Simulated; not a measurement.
2,4,6-triphenyltriazine, `c1ccc(-c2nc(-c3ccccc3)nc(-c3ccccc3)n2)cc1`. Total charge 0; singlet. Geometry r2SCAN-D4/def2-SVP; atoms count from 1.

Cartesian coordinates in Å:
```
C 2.0557 2.6773 -4.4631
C 0.7307 2.8911 -4.0670
C 0.2164 2.2252 -2.9550
C 1.0257 1.3358 -2.2264
C 0.4819 0.6276 -1.0459
N -0.7913 0.8662 -0.7021
C -1.2408 0.2034 0.3726
C -2.6410 0.4334 0.7935
C -3.4601 1.3235 0.0767
C -4.7789 1.5390 0.4752
C -5.2937 0.8697 1.5912
C -4.4834 -0.0175 2.3087
C -3.1640 -0.2359 1.9138
N -0.5023 -0.6543 1.0903
C 0.7590 -0.8310 0.6732
C 1.6154 -1.7692 1.4329
C 2.9465 -1.9925 1.0387
C 3.7514 -2.8769 1.7558
C 3.2379 -3.5470 2.8720
C 1.9138 -3.3289 3.2692
C 1.1053 -2.4454 2.5550
N 1.2938 -0.2118 -0.3883
C 2.3561 1.1251 -2.6294
C 2.8662 1.7933 -3.7419
H 2.4577 3.2007 -5.3359
H 0.0958 3.5817 -4.6297
H -0.8148 2.3792 -2.6306
H -3.0407 1.8365 -0.7912
H -5.4109 2.2328 -0.0866
H -6.3287 1.0400 1.9026
H -4.8844 -0.5414 3.1812
H -2.5167 -0.9243 2.4611
H 3.3295 -1.4607 0.1653
H 4.7862 -3.0463 1.4440
H 3.8709 -4.2406 3.4335
H 1.5109 -3.8519 4.1414
H 0.0699 -2.2625 2.8498
H 2.9732 0.4317 -2.0543
H 3.9022 1.6252 -4.0502
```

Single mean-field runs in def2-TZVP are fitted with def2-universal-jkfit.

**Question.** Estimate the Mulliken populations of the heavy atoms from the PBE0/def2-TZVP orbitals of the program.

**Answer.** 
```csv
atom,charge (e)
C1,-0.11
C2,-0.10
C3,-0.21
C4,0.05
C5,0.29
N6,-0.27
C7,0.29
C8,0.05
C9,-0.21
C10,-0.10
C11,-0.11
C12,-0.10
C13,-0.21
N14,-0.27
C15,0.29
C16,0.05
C17,-0.21
C18,-0.10
C19,-0.11
C20,-0.10
C21,-0.21
N22,-0.27
C23,-0.21
C24,-0.10
```
Mulliken values depend strongly on the basis.

**Question.** And the Mayer bond orders between heavy atoms (over 0.3)?

**Answer.** C1–C2 1.40 (1.40 Å); C1–C24 1.40 (1.40 Å); C2–C3 1.44 (1.39 Å); C3–C4 1.39 (1.41 Å); C4–C5 0.95 (1.48 Å); C4–C23 1.39 (1.41 Å); C5–N6 1.45 (1.34 Å); C5–N22 1.45 (1.34 Å); N6–C7 1.45 (1.34 Å); C7–C8 0.95 (1.48 Å); C7–N14 1.45 (1.34 Å); C8–C9 1.39 (1.41 Å); C8–C13 1.39 (1.41 Å); C9–C10 1.44 (1.39 Å); C10–C11 1.40 (1.40 Å); C11–C12 1.40 (1.40 Å); C12–C13 1.44 (1.39 Å); N14–C15 1.45 (1.34 Å); C15–C16 0.95 (1.48 Å); C15–N22 1.45 (1.34 Å); C16–C17 1.39 (1.41 Å); C16–C21 1.39 (1.41 Å); C17–C18 1.44 (1.39 Å); C18–C19 1.40 (1.40 Å); C19–C20 1.40 (1.40 Å); C20–C21 1.44 (1.39 Å); C23–C24 1.44 (1.39 Å).
